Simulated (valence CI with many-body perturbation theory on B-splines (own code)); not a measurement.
Es LXXXVII: what the settings do

Calculated by configuration interaction combined with many-body perturbation theory (CI+MBPT): three valence electrons over a frozen Dirac-Fock core [Ne], radial functions for each j: 6 s, 6 p, 5 d, 3 f, 1 g, with the one-electron correlation potential Σ1 (screened to all orders), the two-electron term Σ2, the three-electron term Σ3, Breit, model QED; selected single and double excitations, second order for the rest, scaled by the run's own slope (own B-spline code, finite nucleus).

No measured spectrum was set against this ion. As an estimate, large intervals hold to a few tenths of a per cent, small ones and those within an open d or f shell to about a per cent.

The reference run has the lowest level (3s^2 3p1/2) J=1/2 and an ionisation energy of 14026.9 eV. Its largest variational space holds 2877 state functions.

Levels are named by their leading jj configuration (3d3/2^4 stands for four electrons in 3d with j = 3/2), which in mixed levels can hold well under half, so a name can repeat and another be missing. Letters in brackets count levels of one name in rising energy.

Changed runs:
A. scale of Σ1 1 → 0; scale of Σ2 1 → 0; three-electron term on → off
B. correlating orbitals by l 3 3 3 2 1 → 2 6 2 2 0; selection threshold (hartree) 2e-08 → 1e-05
C. Breit term on → off
D. logarithmic knot step 0.27 → 1.1 (bad on purpose)

Excitation energies of the reference run in cm⁻¹, and shifts in cm⁻¹:

```
                     Level  Reference      A       B        C       D
        (3s 3p1/2^2) J=1/2    2228950  +4158    -224  -107583  -10836
        (3s^2 3p3/2) J=3/2   12417600  -5381     -56  +136900   +2872
(3s 3p1/2 3p3/2) J=3/2 [a]   14260000  -4374    -564   +35430   -7690
    (3s 3p1/2 3p3/2) J=5/2   14483200  -2522    -328   +51672   -7813
(3s 3p1/2 3p3/2) J=3/2 [b]   14659300  -1360    -208   +70456   -4642
    (3s 3p1/2 3p3/2) J=1/2   14839300  +2101    -126   +33312   -7870
        (3s^2 3d3/2) J=3/2   15232600  +5108    +582  +115082   -1235
(3s 3p1/2 3d3/2) J=3/2 [a]   16695300   +448    -390   +26219   -9442
     (3p1/2^2 3p3/2) J=3/2   16938100  +4064    -369   -24796  -14908
    (3s 3p1/2 3d3/2) J=5/2   16938100  +2647     -33   +57742   -8547
    (3s 3p1/2 3d3/2) J=1/2   17278200  +7007    +143   +36341   -8502
(3s 3p1/2 3d3/2) J=3/2 [b]   17439700  +8858    +376   +17817  -11187
    Ionisation energy (eV)    14026.9   -1.5  -0.039    +30.7   +0.29
```

Timing: 5 timed runs behind this took 9.6 to 14 s of wall time each (median 13 s), on one thread of Arm Neoverse N1. The hosts were shared with other jobs.
